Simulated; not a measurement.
Reactions of C2H6BN, SMILES `CC1BN1`.

Calculated with an electronic-structure code (gas phase, PBE0-D4/def2-TZVP geometries, no zero-point term in ΔE). CBS: MP2 limit from def2 TZ/QZ plus the TZ coupled-cluster correction, frozen cores. This one scheme is used for every species. Functionals use def2-TZVPP. For Se outer-core shells are correlated without core-valence functions, which leaves a few kJ/mol of doubt a bond. Scalar relativity is left out up to krypton. Each species was taken in one conformer, which may not be the lowest.

```
                                           reaction  ωB97M-V (kJ/mol)  r2SCAN-D4 (kJ/mol)  MP2/CBS(def2) (kJ/mol)  PBE-D4 (kJ/mol)  CCSD(T)/CBS(def2) (kJ/mol)
        `CC1BN1` + `OC[SeH]` → `COC[SeH]` + `B1CN1`                43                  42                      49               43                          45
                    `CC1BN1` + H₂O → `OC1BN1` + CH₄                16                  13                      30               13                          25
                               `CC1BN1` → `B/C=N/C`                88                  88                      94               91                          80
 `CC1BN1` + `C1=C[SiH2]1` → `C[SiH]1C=C1` + `B1CN1`               -40                 -40                     -40              -38                         -38
`CC1BN1` + `CC(S)N[SiH3]` → `CC1NB1S` + `CCN[SiH3]`               -97                -103                     -96             -100                         -96
```

Largest T1 diagnostic: 0.013, for `OC1BN1`.

Wall-clock times of runs on species here (3 to 14 atoms): PBE0-D4/def2-TZVPP single point (13 runs), 0.2 to 10 s each; r2SCAN-D4/def2-TZVPP single point (13 runs), 0.45 to 14 s each; PBE0-D4/def2-TZVP relaxation (13 runs), 0.8 s to 1.7 min each; PBE0-D4/def2-TZVP vibrational analysis (10 runs), 0.8 s to 5 min each. They ran on 2 to 4 threads of various AMD EPYC, Arm Neoverse and Intel Xeon processors (where recorded). Some hosts were shared, and the program was a development build.
